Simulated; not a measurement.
Values are calculated unless marked as measured or tabulated.
Ionisation ladder of krypton, from Kr22+ to Kr35+. Each ion is in the ground configuration listed by NIST, and IE = E(next ion) - E(this ion), with E = 0 for the bare nucleus. Level of theory: scalar-relativistic Kohn-Sham, r2SCAN, spin-polarised, spherical densities, finite nucleus; open shells are filled with parallel spins first; meta-GGA in the generalised Kohn-Sham scheme; Fermi nuclear charge, rms radius 4.1884 fm (a radial shooting solver on a logarithmic mesh with Libxc functionals).

Kr22+: configuration [Ne] 3s2 3p2; IE, Delta-SCF (eV) 994.91; <r> HOMO (bohr) 0.444; IE, NIST (eV) 999; kind semi-emp.; error (eV) -4.1
Kr23+: configuration [Ne] 3s2 3p1; IE, Delta-SCF (eV) 1042.2; <r> HOMO (bohr) 0.439; IE, NIST (eV) 1042; kind semi-emp.; error (eV) +0.2
Kr24+: configuration [Ne] 3s2; IE, Delta-SCF (eV) 1151.2; <r> HOMO (bohr) 0.447; IE, NIST (eV) 1155; kind semi-emp.; error (eV) -3.8
Kr25+: configuration [Ne] 3s1; IE, Delta-SCF (eV) 1205.2; <r> HOMO (bohr) 0.443; IE, NIST (eV) 1205.2; kind semi-emp.; error (eV) 0.0
Kr26+: configuration [Ne]; IE, Delta-SCF (eV) 2952.9; <r> HOMO (bohr) 0.156; IE, NIST (eV) 2929; kind semi-emp.; error (eV) +24.0
Kr27+: configuration [He] 2s2 2p5; IE, Delta-SCF (eV) 3089.1; <r> HOMO (bohr) 0.155; IE, NIST (eV) 3072; kind semi-emp.; error (eV) +17.1
Kr28+: configuration [He] 2s2 2p4; IE, Delta-SCF (eV) 3222.1; <r> HOMO (bohr) 0.153; IE, NIST (eV) 3228; kind semi-emp.; error (eV) -5.9
Kr29+: configuration [He] 2s2 2p3; IE, Delta-SCF (eV) 3424.9; <r> HOMO (bohr) 0.150; IE, NIST (eV) 3380; kind semi-emp.; error (eV) +44.9
Kr30+: configuration [He] 2s2 2p2; IE, Delta-SCF (eV) 3569.7; <r> HOMO (bohr) 0.148; IE, NIST (eV) 3584; kind semi-emp.; error (eV) -14.3
Kr31+: configuration [He] 2s2 2p1; IE, Delta-SCF (eV) 3711.0; <r> HOMO (bohr) 0.147; IE, NIST (eV) 3752; kind semi-emp.; error (eV) -41.0
Kr32+: configuration [He] 2s2; IE, Delta-SCF (eV) 3966.2; <r> HOMO (bohr) 0.170; IE, NIST (eV) 3971; kind semi-emp.; error (eV) -4.8
Kr33+: configuration [He] 2s1; IE, Delta-SCF (eV) 4110.3; <r> HOMO (bohr) 0.169; IE, NIST (eV) 4109.1; kind theory; error (eV) +1.3
Kr34+: configuration [He]; IE, Delta-SCF (eV) 17324.9; <r> HOMO (bohr) 0.0411; IE, NIST (eV) 17296.4; kind theory; error (eV) +28.5
Kr35+: configuration 1s1; IE, Delta-SCF (eV) 17948.9; <r> HOMO (bohr) 0.0407; IE, NIST (eV) 17936.2; kind theory; error (eV) +12.7

Reference values: NIST Atomic Spectra Database (exp. = measured, semi-emp. = semi-empirical, theory = theoretical value adopted there). The ionisation energy per charge of the ion left behind rises most, in proportion, at Kr34+ ([He]), from 120.89 to 495.00 eV. Against the entries that are not theoretical the mean signed error is 0.0 % and the largest +1.3 %. Open shells are spherical and high-spin; term and fine-structure splittings are not resolved.

Timing: 14 timed runs behind this took 0.03 to 0.11 s of wall time each (median 0.08 s), on one thread (processor not recorded).
